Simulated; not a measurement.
Results of a calculation; reference values are marked as such.
Task: Species: the lawrencium ion Lr3+. Configuration: [Rn] 5f14 (the NIST ground configuration). Level of theory: Dirac Kohn-Sham, BLYP, spin-unpolarised, spherical densities, finite nucleus; Fermi nuclear charge, rms radius 5.95 fm (estimated from 0.836 A^(1/3) + 0.57 fm) (a radial shooting solver on a logarithmic mesh with Libxc functionals). Some entries of the table are withheld. Estimate them.

orbital  occ.  eigenvalue (eV)  r(max) (bohr)  <r> (bohr)
1s1/2       2        -153288.3       0.006496     0.01143
2s1/2       2        -29966.51        0.04045     0.04704
2p1/2       2        -29070.23        0.02771     0.03732
2p3/2       4        -22238.63        0.03820     0.04918
3s1/2       2        -7843.704         0.1151      0.1234
3p1/2       2        -7419.617         0.1056      0.1149
3p3/2       4        -5799.875         0.1261      0.1361
3d3/2       4        -5133.416            (1)      0.1165
3d5/2       6        -4829.818            (2)      0.1225
4s1/2       2        -2141.544         0.2550      0.2656
4p1/2       2        -1941.027         0.2498      0.2620
4p3/2       4        -1495.540         0.2882      0.3018
4d3/2       4        -1180.062            (3)      0.2947
4d5/2       6        -1102.447            (4)      0.3059
4f5/2       6        -686.6972         0.2364      0.2873
4f7/2       8        -664.7602         0.2408      0.2926
5s1/2       2        -520.0737         0.5156      0.5359
5p1/2       2        -435.3408         0.5242      0.5498
5p3/2       4        -316.8740         0.5998      0.6329
5d3/2       4        -193.0861         0.6307      0.6868
5d5/2       6        -175.7545         0.6540      0.7147
6s1/2       2         -95.7208          1.074       1.175
6p1/2       2         -69.7910            (5)       1.297
6p3/2       4         -51.0885            (6)       1.564
5f5/2       6         -38.4745         0.7559      0.9701
5f7/2       8         -35.8051         0.7724       1.003

Result: 
(1) 3d3/2 r(max) (bohr): 0.09606
(2) 3d5/2 r(max) (bohr): 0.1013
(3) 4d3/2 r(max) (bohr): 0.2746
(4) 4d5/2 r(max) (bohr): 0.2850
(5) 6p1/2 r(max) (bohr): 1.156
(6) 6p3/2 r(max) (bohr): 1.375

Timing: the calculation behind this took 0.19 s of wall time on one thread (processor not recorded).
